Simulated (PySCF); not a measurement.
# How methods differ on the ionisation energy of Md⁸³⁺

Md⁸³⁺ [Ar] (1S) → Md⁸⁴⁺ [Ne] 3s2 3p5 (2P), as a difference of total energies. Calculation: PySCF 2.14, in an even-tempered Gaussian basis (16 s from 32 bohr⁻², ratio 2.5; 13 p from 41 bohr⁻², ratio 2.5; 4 d from 160 bohr⁻², ratio 2.7; 4 f from 240 bohr⁻², ratio 2.7); the spin-free X2C one-electron Hamiltonian (Gaussian nucleus). Correlated levels: outer shells: 1s2 frozen; virtual orbitals above 40 to 60 times the deepest correlated orbital energy dropped. The calculations carry no spin-orbit coupling.

```tsv
method	ionisation energy (eV)
UHF	12609.9
MP2 (outer shells)	12611.3
SCS-MP2 (outer shells)	12611.1
CCSD (outer shells)	12611.3
CCSD(T) (outer shells)	12611.3
```

A first-order spin-orbit estimate (lowest level to lowest level, LS coupling) adds -472.7 eV.

Breit and QED terms and the two-electron picture change are absent.

For comparison: 12130 ± 190 eV (theoretical estimate listed by NIST; NIST Atomic Spectra Database, ionization energies).
